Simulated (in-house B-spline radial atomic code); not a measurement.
Configurations of the bohrium ion Bh⁶⁺, with energies counted from [Rn] 5f14 (6d3/2)1. Level of theory: Dirac-Hartree-Fock, average of each configuration as written, Fermi nucleus of rms radius 5.97332 fm; calculated with a radial B-spline atomic code at the basis-set limit. Energies include first-order Breit, QED and recoil terms.

Occupations are held fixed; configurations that lie above the ionisation limit could autoionise.

| configuration | E - E(ref) (eV) | highest orbital | its <r> (bohr) |
| --- | --- | --- | --- |
| [Rn] 5f14 (6d5/2)1 | 2.3194 | 6d5/2 | 1.73 |
| [Rn] 5f14 (6g7/2)1 | 54.964 | 6g7/2 | 5.984 |
| [Rn] 5f14 10s1 | 56.804 | 10s1/2 | 8.388 |
| [Rn] 5f14 (7g9/2)1 | 59.942 | 7g9/2 | 8.652 |
| [Rn] 5f14 (10f5/2)1 | 63.834 | 10f5/2 | 13.34 |
| [Rn] (5f5/2)6 (5f7/2)7 (6d3/2)1 (8d5/2)1 | 88.846 | 8d5/2 | 5.503 |
| [Xe] (4f5/2)5 (4f7/2)8 5d10 5f14 6s2 6p6 (6d3/2)1 (6f7/2)1 | 865.78 | 6f7/2 | 2.702 |

Task: Order these further configurations by energy, lowest first.
A. [Xe] 4f14 (5d3/2)3 (5d5/2)6 5f14 6s2 6p6 (6d5/2)1 (8g7/2)1
B. [Rn] (5f5/2)5 (5f7/2)8 (6d5/2)1 (8g9/2)1
C. [Xe] 4f14 5d10 5f14 6s2 (6p1/2)2 (6p3/2)3 (6d3/2)1 (10g7/2)1
D. [Rn] 5f14 (5g7/2)1
E. [Xe] 4f14 5d10 5f14 (5g7/2)1 6s2 (6p1/2)1 (6p3/2)4 (6d3/2)1

Result: D (46.823 eV), C (105.94 eV), B (109.35 eV), E (117.48 eV), A (304.09 eV).

Task: How far above the reference does [Rn] (5f5/2)5 (5f7/2)8 (6d5/2)1 (9f7/2)1 lie?

Result: 106.94 eV; its least bound orbital is 9f7/2 with <r> = 10 bohr.

Task: How far above the reference does [Xe] 4f14 5d10 5f14 6s2 (6p1/2)1 (6p3/2)4 (6d5/2)1 9s1 lie?

Result: 121.93 eV; its least bound orbital is 9s1/2 with <r> = 5.888 bohr.

Task: How far above the reference does [Xe] (4f5/2)6 (4f7/2)7 5d10 5f14 6s2 6p6 (6d5/2)1 (7g7/2)1 lie?

Result: 868.39 eV; its least bound orbital is 7g7/2 with <r> = 8.573 bohr.

Cost: 16 timed runs behind this took 1.7 to 2.5 s of wall time each (median 2 s), on one thread (processor not recorded).
